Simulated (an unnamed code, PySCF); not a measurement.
Energy difference 2 R1 → P1, each structure at its B3LYP-D3(BJ)/def2-TZVP stationary point, reached from a drawn start (curvature not checked).
R1, CoI2 (SMILES [I][Co][I]) (charge 0, multiplicity 4):
```xyz
3

Co     0.00001     0.00008    -0.00236
I      2.43101    -0.00370     0.00963
I     -2.43102     0.00362    -0.00727
```
P1, Co2I4 (SMILES [I][Co]1[I][Co]([I])[I]1) (charge 0, multiplicity 7):
```json
[
 {"atom": "Co", "x (Å)": "1.7186", "y (Å)": "0.0039", "z (Å)": "-0.0125"},
 {"atom": "Co", "x (Å)": "-1.7186", "y (Å)": "-0.0047", "z (Å)": "-0.0030"},
 {"atom": "I", "x (Å)": "-0.0051", "y (Å)": "2.0057", "z (Å)": "-0.0261"},
 {"atom": "I", "x (Å)": "0.0051", "y (Å)": "-2.0065", "z (Å)": "0.0028"},
 {"atom": "I", "x (Å)": "4.1707", "y (Å)": "0.0124", "z (Å)": "0.0137"},
 {"atom": "I", "x (Å)": "-4.1707", "y (Å)": "-0.0107", "z (Å)": "0.0250"}
]
```

P less R. No zero-point or thermal terms; open shells are unrestricted; no spin–orbit coupling. The spin states of the d-block species are the ones drawn and need not be the lowest.

Cores are frozen in the correlated methods. In cc and def2 sets filled d and f shells under p-block atoms count as core. CBS(a, b) extrapolates the correlation energy as X⁻³ and adds the Hartree–Fock energy of set b.

Run with the unnamed code (Gaussian basis) for Hartree–Fock, density functionals and correlated methods; PySCF for the D3/D4 terms. Each number belongs to the level named beside it. Elements past Kr take the def2 small-core potentials, without spin–orbit coupling.

PBE/def2-TZVPP gives -1.312 eV for the reaction energy.

Task: Where do these levels fall relative to PBE: PBE-D3(BJ)/def2-TZVPP, PBE0/def2-TZVPP, wB97X-V/def2-TZVPP, B2PLYP/def2-TZVPP, MP2/CBS(def2-TZVPP, def2-QZVPP), MP2/CBS(def2-TZVPP, def2-QZVPP) + ΔCCSD(T)/def2-SVP.

Result: PBE-D3(BJ)/def2-TZVPP -0.165; PBE0/def2-TZVPP 0.001; wB97X-V/def2-TZVPP -0.165; B2PLYP/def2-TZVPP 0.135; MP2/CBS(def2-TZVPP, def2-QZVPP) -0.172; MP2/CBS(def2-TZVPP, def2-QZVPP) + ΔCCSD(T)/def2-SVP -0.094 eV. 2 of 6 lie above PBE; the widest gap is to MP2/CBS(def2-TZVPP, def2-QZVPP).

The unnamed code is a quantum-chemistry and plane-wave program.
